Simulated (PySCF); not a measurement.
Level of theory: PBE0-D4/def2-TZVPD (PySCF).

```python
import json, numpy as np
from pyscf import gto, dft
from fastk import lowrank_exchange
atoms = """
O      1.273726    -0.388550    -0.324770
Ge    -0.442682    -0.008512    -0.016994
H      1.876598     0.158492     0.183030
H     -0.769809    -0.239207     1.470792
H     -1.209519    -0.979971    -0.917909
H     -0.728314     1.457748    -0.394148
"""
def scf(charge, spin, dm0=None):
    mol = gto.M(atom=atoms, basis='def2-tzvpd', ecp={}, charge=charge, spin=spin, verbose=4, max_memory=5040)
    mf = dft.KS(mol, xc='pbe0').density_fit(auxbasis="def2-universal-jkfit")
    mf.disp = 'd4'
    mf.grids.level = 3
    mf.conv_tol = 1e-8
    mf.max_cycle = 60
    mf.kernel(dm0)
    if not mf.converged:
        mf = mf.newton().run(mf.mo_coeff, mf.mo_occ).undo_soscf()
    return mf
mf = scf(0, 0)
lowrank_exchange(mf)  # same exchange matrices as the stock routine, built faster for response steps
e, occ = np.ravel(mf.mo_energy), np.ravel(mf.mo_occ)
ev = 27.211386245988
occupied, empty = np.sort(e[occ > 0]) * ev, np.sort(e[occ == 0]) * ev
print("highest occupied levels (eV):", np.round(occupied[-6:], 3))
print("lowest empty levels (eV):", np.round(empty[:6], 3))
res = dict(converged=bool(mf.converged), energy=mf.e_tot, dispersion=float(mf.get_dispersion()) if mf.do_disp() else 0.0, nlc=bool(mf.do_nlc()), nao=mf.mol.nao, cycles=mf.cycles,
           occupied=occupied[-8:].tolist(), empty=empty[:8].tolist(), dipole=mf.dip_moment().tolist(), s2=float(mf.spin_square()[0]),
           mulliken=mf.mulliken_pop(verbose=3)[1].tolist(), meta_lowdin=mf.mulliken_meta(verbose=3)[1].tolist())
mf.grids = dft.gen_grid.Grids(mf.mol).set(level=1).build()  # coarser grid for the response steps
res["stable_to_uks"] = bool(mf.stability(internal=False, external=True, return_status=True)[3])
for singlet, n in ((True, 6), (False, 3)):
    td = mf.TDA(); td.singlet = singlet; td.nstates = n; td.conv_tol = 1e-4; td.kernel(); td.analyze(verbose=3)
    res["singlets" if singlet else "triplets"] = dict(e=(td.e * ev).tolist(), converged=np.ravel(td.converged).tolist(), f=td.oscillator_strength().tolist() if singlet else None)
json.dump(res, open("result.json", "w"))
```

Output (fastk is a local helper that only speeds up exchange builds; the second block of atomic charges is the meta-Löwdin one):

```
nuclear repulsion = 126.475710136663
number of shells = 52
number of NR pGTOs = 205
number of NR cGTOs = 130
basis = def2-tzvpd
ecp = {}

******** <class 'pyscf.df.df_jk.DFRKS'> ********
method = DFRKS
initial guess = minao
damping factor = 0
level_shift factor = 0
DIIS = <class 'pyscf.scf.diis.CDIIS'>
diis_start_cycle = 1
diis_space = 8
diis_damp = 0
SCF conv_tol = 1e-08
SCF conv_tol_grad = None
SCF max_cycles = 60
direct_scf = False
XC library pyscf.dft.libxc version 7.1.2
    S. Lehtola, C. Steigemann, M. J. T. Oliveira, and M. A. L. Marques,  SoftwareX 7, 1–5 (2018)
XC functionals = pbe0
    C. Adamo and V. Barone,  J. Chem. Phys. 110, 6158 (1999)
    M. Ernzerhof and G. E. Scuseria,  J. Chem. Phys. 110, 5029 (1999)
radial grids:
    Treutler-Ahlrichs [JCP 102, 346 (1995); DOI:10.1063/1.469408] (M4) radial grids

becke partition: Becke, JCP 88, 2547 (1988); DOI:10.1063/1.454033
grids dens level: 3
symmetrized grids: False
small_rho_cutoff = 0
Initial guess from minao.
tot grids = 73960
******** <class 'pyscf.df.df.DF'> ********
auxbasis = def2-universal-jkfit
Calc dispersion correction with DFTD4.
Parameters: xc=pbe0, atm=True
init E= -2153.64226157272
  HOMO = -0.342308149253032  LUMO = -0.04884161103341  gap/eV = 7.98563
cycle= 1 E= -2154.20257848787  delta_E= -0.56  |g|= 0.973  |ddm|= 1.84
  HOMO = -0.151766265643509  LUMO = -0.00657946210489226  gap/eV = 3.95073
cycle= 2 E= -2153.87721959944  delta_E= 0.325  |g|= 1.64  |ddm|=  1.3
  HOMO = -0.326683563066891  LUMO = -0.0185818291246695  gap/eV = 8.38388
cycle= 3 E= -2154.32333857238  delta_E= -0.446  |g|= 0.205  |ddm|= 0.872
  HOMO = -0.308793691402464  LUMO = -0.0113956216444921  gap/eV = 8.09261
cycle= 4 E= -2154.32966387647  delta_E= -0.00633  |g|= 0.0483  |ddm|= 0.133
  HOMO = -0.310829847158188  LUMO = -0.0111400186228574  gap/eV = 8.15498
cycle= 5 E= -2154.32986520183  delta_E= -0.000201  |g|= 0.0068  |ddm|= 0.0278
  HOMO = -0.311093853982173  LUMO = -0.0110470875997696  gap/eV = 8.16469
cycle= 6 E= -2154.32987551199  delta_E= -1.03e-05  |g|= 0.00131  |ddm|= 0.00563
  HOMO = -0.311301861220658  LUMO = -0.0111000464344775  gap/eV = 8.16891
cycle= 7 E= -2154.3298758706  delta_E= -3.59e-07  |g|= 0.000174  |ddm|= 0.00105
  HOMO = -0.311297783427641  LUMO = -0.0110955524214593  gap/eV = 8.16892
cycle= 8 E= -2154.32987587961  delta_E= -9.01e-09  |g|= 4.07e-05  |ddm|= 0.000206
  HOMO = -0.311292814964255  LUMO = -0.011095708683793  gap/eV = 8.16878
Extra cycle  E= -2154.32987587966  delta_E= -5.87e-11  |g|= 4.67e-05  |ddm|= 6.34e-05
converged SCF energy = -2154.32987587966
highest occupied levels (eV): [-15.962 -13.056 -10.42  -10.36   -9.335  -8.471]
lowest empty levels (eV): [-0.302  0.381  1.2    1.417  1.42   2.055]
Calc dispersion correction with DFTD4.
Parameters: xc=pbe0, atm=True
Dipole moment(X, Y, Z, Debye): -0.43889,  1.04657,  0.93783
 ** Mulliken atomic charges  **
charge of    0O =     -0.56935
charge of    1Ge =      0.10755
charge of    2H =      0.30158
charge of    3H =      0.04935
charge of    4H =      0.06135
charge of    5H =      0.04951
 ** Mulliken atomic charges  **
charge of    0O =     -0.74045
charge of    1Ge =      0.62729
charge of    2H =      0.33741
charge of    3H =     -0.08211
charge of    4H =     -0.06004
charge of    5H =     -0.08210
tot grids = 22488
rhf_real2complex: lowest eigs of H = [0.23665508 0.27387895 0.276554  ]
<class 'pyscf.df.df_jk.DFRKS'> wavefunction is stable in the real -> complex stability analysis
rhf_external: lowest eigs of H = [0.21372939 0.23932086 0.23988761]
<class 'pyscf.df.df_jk.DFRKS'> wavefunction is stable in the RHF/RKS -> UHF/UKS stability analysis

******** <class 'pyscf.tdscf.rks.TDA'> for <class 'pyscf.df.df_jk.DFRKS'> ********
nstates = 6 singlet
deg_eia_thresh = 1.000e-03
wfnsym = None
conv_tol = 0.0001
eigh lindep = 1e-12
eigh level_shift = 0
eigh max_cycle = 100

Excitation energies (eV)
[6.60218522 7.64927446 7.66422502 8.35564637 8.4949237  8.52992306]

** Singlet excitation energies and oscillator strengths **
Excited State   1:      6.60219 eV    187.79 nm  f=0.0074
Excited State   2:      7.64927 eV    162.09 nm  f=0.0280
Excited State   3:      7.66423 eV    161.77 nm  f=0.0512
Excited State   4:      8.35565 eV    148.38 nm  f=0.0367
Excited State   5:      8.49492 eV    145.95 nm  f=0.0188
Excited State   6:      8.52992 eV    145.35 nm  f=0.0522

******** <class 'pyscf.tdscf.rks.TDA'> for <class 'pyscf.df.df_jk.DFRKS'> ********
nstates = 3 triplet
deg_eia_thresh = 1.000e-03
wfnsym = None
conv_tol = 0.0001
eigh lindep = 1e-12
eigh level_shift = 0
eigh max_cycle = 100

Excitation energies (eV)
[6.18927686 7.10626095 7.22412556]

** Triplet excitation energies and oscillator strengths **
Excited State   1:      6.18928 eV    200.32 nm  f=0.0000
Excited State   2:      7.10626 eV    174.47 nm  f=0.0000
Excited State   3:      7.22413 eV    171.63 nm  f=0.0000
```

Cost: roughly 50 core-seconds.
